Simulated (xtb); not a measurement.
C2H5S, doublet, at a GFN2-xTB geometry.

Here is a job for xtb.
```
$ xtb mol.xyz --gfn 2 --uhf 1 --etemp 10000 --json

# file mol.xyz
8

C      1.48255365     0.65932309    -0.01655837
C     -0.03154429     0.78395239     0.00248490
S     -0.84471660    -0.82371473     0.00823708
H     -0.37104627     1.31200621     0.89543533
H     -0.39297317     1.31674827    -0.87896880
H      1.93395512     1.64948226    -0.01949031
H      1.83064329     0.11841436     0.86042594
H      1.80883038     0.12313177    -0.90475459
```

Question: What does this run give for the partial charges in atom order, dipole moment, total energy (a free energy at this electronic temperature)?

Answer: 
| Quantity | Value |
|---|---|
| partial charges in atom order | C1 -0.10, C2 0.00, S3 -0.21, H4 0.06, H5 0.06, H6 0.06, H7 0.06, H8 0.06 |
| dipole moment | 3.20 D |
| total energy (a free energy at this electronic temperature) | -10.0830 Eh |
